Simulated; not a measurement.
# 1,2-elimination

Start structure (CH6S2Si, closed shell), relaxed at PBE0-D4/def2-TZVP:

```xyz
10
angstrom
Si -0.3092 0.4763 -0.0023
S 1.4811 1.3826 -0.7425
S -1.5713 -0.2340 -1.5744
H -0.6260 -1.0181 -2.1207
H -1.1756 1.4672 0.6834
C 0.2553 -0.8652 1.1560
H 0.8405 2.2130 -1.5818
H 0.8551 -1.6084 0.6262
H -0.6102 -1.3681 1.5924
H 0.8603 -0.4454 1.9637
```

The step: CH₆S₂Si ([CH3][SiH]([SH])[SH]) → CH₄SSi ([CH3][SiH][S]) + H₂S (still joined by a long Si–S bond); bonds formed: S2–H4; bonds broken: S3–H4; bonds weakened to dative contacts: Si1–S2. Computed with an electronic-structure code (basis: def2-TZVPP and def2-QZVPP); correlated methods freeze the cores. Extrapolation: Hartree–Fock as exp(−7.88 √X), correlation as X^−2.97. Energies below are by CCSD(T) at an estimated basis limit (MP2 extrapolated from triple and quadruple zeta, plus CCSD(T) − MP2 in triple zeta).

What are the electronic barrier and the energy of the step, from the start structure to the end structure? (To be estimated.)

By the calculation: Barrier 37.90 kcal/mol; step energy 32.37 kcal/mol (uphill); reverse barrier, their difference, 5.53 kcal/mol. Barrier and step energy count from the start structure, the reverse barrier from the end structure.

The saddle point: One imaginary mode of 527i cm⁻¹.
```
  pair  start (Å)  saddle (Å)  end (Å)
 S2–H4       3.48        1.46     1.35
Si1–S2       2.14        2.39     2.55
 S3–H4       1.34        2.04     3.32
```

Zero-point energy (harmonic, PBE0-D4): ZPE is 40.93 kcal/mol at the start and 39.34 kcal/mol at the saddle, so the barrier goes from 37.90 to 36.31 kcal/mol.

First-order rate constant out of the start structure at 698 K by transition-state theory, with harmonic vibrational free energies alone and no tunnelling: ΔA‡ = 37.91 kcal/mol, so k = (kB T/h) exp(−ΔA‡/kB T) ≈ 10^1 s⁻¹ (an order of magnitude at best: rotation, the number of equivalent paths and anharmonicity are left out).

T1 diagnostic: at most 0.013.

Labels in which every atom is bracketed show which atoms are joined, not bond orders.

For scale, one of the runs: CCSD(T)/def2-TZVPP, 241 basis functions (an equivalent command: `dft run in.yaml --threads 4`). The run took 89 s on 4 CPU threads (shared host), with 4.2 GiB of host memory at its peak.
